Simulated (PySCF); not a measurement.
Electric field gradients and quadrupole coupling constants

Species: C5H13NSi.
Z-matrix (Å and degrees, GFN2-xTB geometry), rows numbered from 1:
```
C 
N   1  1.4414
Si  2  1.7157  1  123.80
C   3  1.9009  2  114.22  1   176.31
C   4  1.5425  3   90.92  2   133.80
C   5  1.5191  4  114.51  3  -135.93
C   5  1.5451  4   99.83  3   -13.35
H   1  1.0868  2  108.58  3   -33.72
H   1  1.0954  2  112.60  3    86.11
H   1  1.0916  2  110.22  3  -152.66
H   2  1.0088  1  111.79  3  -152.22
H   3  1.4637  2  106.36  1    44.60
H   4  1.0861  3  118.09  2  -108.48
H   4  1.0883  3  114.60  2    19.55
H   5  1.0928  4  109.35  3   101.36
H   6  1.0891  5  110.42  4    56.96
H   6  1.0888  5  110.64  4   -62.98
H   6  1.0890  5  110.61  4   177.00
H   7  1.0878  3  119.93  2   121.14
H   7  1.0903  3  114.14  2    -8.04
```

Field gradients from the PBE0/pcSseg-1 density (PySCF, non-relativistic), principal values in atomic units, ordered |Vxx| ≤ |Vyy| ≤ |Vzz|:

```
atom     Vxx     Vyy      Vzz
  N2  0.3105  0.7049  -1.0154
```

Q: Find the asymmetry η = (Vxx − Vyy)/Vzz and the couplings χ = eQV/h (234.96 MHz × Q in barn × V in au), with Q(14N) = 0.02044 b.

A: 
```json
{"atom": "N2", "environment": "silicon-bound nitrogen", "nucleus": "14N", "η": "0.39", "χzz (MHz)": "-4.877", "χxx (MHz)": "1.491", "χyy (MHz)": "3.385"}
```

The tensor is traceless: Vxx + Vyy + Vzz = 0.

Q: What is Vzz at N2 in SI units (1 au = 9.71736 × 10²¹ V/m²)?

A: -1.0154 au = -9.867 × 10²¹ V/m².

Were the hydrogens deuterons (Q(2H) = 0.00286 b), χzz would run from 109 kHz (H12) to 283 kHz (H11).

Geometry: GFN2-xTB, one conformer, isolated molecule. GFN2-xTB bond lengths can be off by several hundredths of an ångström, more for odd bonds, and the gradients follow them. The basis is small and wasn't made for field gradients, so the couplings can be 20 % off.

Time and hardware: the PBE0/pcSseg-1 NMR shielding run behind this (20 atoms in its input) needed 1.8 min of wall time on one thread of Intel Xeon at 2.5 GHz, with a peak memory of 0.85 GiB. The host was shared with other jobs, which can slow a run.
